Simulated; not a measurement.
C₇H₇Cl₃HfO₂ (relaxed from a model of Hf(C5H4COOMe)Cl3, whose bonding it doesn't keep) was relaxed with PBE-D4 (def2-SVP) in these states: charge -1 doublet, neutral singlet. The geometries follow in no particular order.

In the def2 sets Hf takes a core potential; there is no spin–orbit coupling.

A:

```xyz
20

Hf   -1.548   -0.065   -1.106
C     0.585   -0.439   -0.059
C     0.677   -0.118    1.353
O     0.616   -0.902    2.300
O     0.836    1.254    1.548
C     0.822    1.646    2.909
C     0.261   -1.755   -0.585
C     0.251   -1.676   -1.998
C     0.548   -0.342   -2.401
C     0.738    0.454   -1.210
H     1.670    1.201    3.477
H    -0.115    1.329    3.414
H     0.902    2.750    2.919
H     0.040   -2.631    0.035
H    -0.020   -2.495   -2.677
H     0.597    0.020   -3.436
H     1.056    1.501   -1.158
Cl   -2.778   -0.715    0.894
Cl   -2.947   -1.262   -2.725
Cl   -2.190    2.245   -1.493
```

B:

```
atom   x (Å)   y (Å)   z (Å)
 Hf1  -0.499  -1.484  -1.337
  C2   0.462   0.513  -0.155
  C3   0.665   0.434   1.315
  O4   1.732   0.211   1.853
  O5  -0.502   0.634   1.975
  C6  -0.416   0.546   3.404
  C7   1.447   0.123  -1.120
  C8   0.898   0.334  -2.412
  C9  -0.426   0.859  -2.254
 C10  -0.695   0.975  -0.862
 H11   0.249   1.337   3.807
 H12  -0.013  -0.440   3.710
 H13  -1.446   0.679   3.781
 H14   2.436  -0.281  -0.870
 H15   1.392   0.117  -3.366
 H16  -1.117   1.115  -3.067
 H17  -1.619   1.337  -0.397
Cl18   0.481  -2.854   0.318
Cl19  -0.202  -2.619  -3.390
Cl20  -2.828  -1.537  -0.931
```

Task: Judge from the bond lengths which geometry belongs to which state (an estimate).

Result: A is the charge -1 doublet (Hf1–C10 2.346 Å, Hf1–C2 2.405 Å, Hf1–Cl19 2.452 Å); B is the neutral singlet (Hf1–C10 2.512 Å, Hf1–C2 2.511 Å, Hf1–Cl19 2.365 Å).

At PBE-D4/def2-SVP the highest occupied level of the relaxed charge -1 doublet lies above zero (up to 0.86 eV). By energy differences its removal costs 1.08 eV (each at its own geometry, to the charge 0 singlet, at PBE0-D4/def2-TZVP).

Of two timed runs behind this (PBE-D4/def2-SVP relaxation; inputs of 20 atoms), the shorter took 22 s of wall time and the longer 56 s, on one NVIDIA H100 GPU, with 2 threads of AMD EPYC 7R13. Launch command: `dft run in.yaml --threads 2 --pin off --events-out ev --progress --plain --max-ram 32768MiB --backend cuda --devices 0, --max-vram 18GiB`. The hosts and some GPUs were shared with other jobs. The program was a development build.
